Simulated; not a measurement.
Reactions of CH$_{8}$GeSi$_{2}$ (`[SiH3][SiH]1[CH2][GeH2]1`).

Program: an electronic-structure code. Geometries: PBE0-D4/def2-TZVP. ΔE: electronic, gas phase. CCSD(T)/CBS adds triple-zeta CCSD(T) − MP2 to the extrapolated MP2 energy (def2 sets, frozen cores). This one scheme is used for every species. DFT in def2-TZVPP. def2 core potentials past Kr. For Ge, In outer-core shells are correlated without core-valence functions, which leaves a few kJ/mol of doubt a bond. Scalar relativity is left out up to krypton. Each species was taken in one conformer, which may not be the lowest.

```
                                                                                               reaction  CCSD(T)/CBS(def2) (eV)
             `[SiH3][SiH]1[CH2][GeH2]1` + `O=C([SiH3])S` → `O=C([SiH3])S[SiH3]` + `[CH2]1[SiH2][GeH2]1`                   -0.49
                             `[SiH3][SiH]1[CH2][GeH2]1` + `CCBS` → `CCBS[SiH3]` + `[CH2]1[SiH2][GeH2]1`                   -0.37
              `[SiH3][SiH]1[CH2][GeH2]1` + `[OH][Ge][Cl]` → `[SiH3][O][Ge][Cl]` + `[CH2]1[SiH2][GeH2]1`                       ?
                         `[SiH3][SiH]1[CH2][GeH2]1` + `CC(N)N` → `CC(N)N[SiH3]` + `[CH2]1[SiH2][GeH2]1`                   -0.31
       `[SiH3][SiH]1[CH2][GeH2]1` + `O[CH2][AlH][Cl]` → `[SiH3]O[CH2][AlH][Cl]` + `[CH2]1[SiH2][GeH2]1`                   -0.85
`[SiH3][SiH]1[CH2][GeH2]1` + `[NH2][In]([OH])[SH]` → `[NH2][In]([SH])[O][SiH3]` + `[CH2]1[SiH2][GeH2]1`                       ?
```

(1) Fill in the missing values. (An estimate is asked.)

Largest T1 diagnostic: 0.017, for `O=C([SiH3])S`.

## Answers

(1) Computed: `[SiH3][SiH]1[CH2][GeH2]1` + `[OH][Ge][Cl]` → `[SiH3][O][Ge][Cl]` + `[CH2]1[SiH2][GeH2]1`: -0.84 eV; `[SiH3][SiH]1[CH2][GeH2]1` + `[NH2][In]([OH])[SH]` → `[NH2][In]([SH])[O][SiH3]` + `[CH2]1[SiH2][GeH2]1`: -0.96 eV.

Wall times of runs on species here (4 to 15 atoms): PBE0-D4/def2-TZVPP single point (14 runs), 2 to 15 s each; PBE0-D4/def2-TZVP vibrational analysis (9 runs), 82 s to 4.3 min each. They ran on 2 to 4 threads of various AMD EPYC, Arm Neoverse and Intel Xeon processors (where recorded). Some hosts were shared, and the program was a development build.
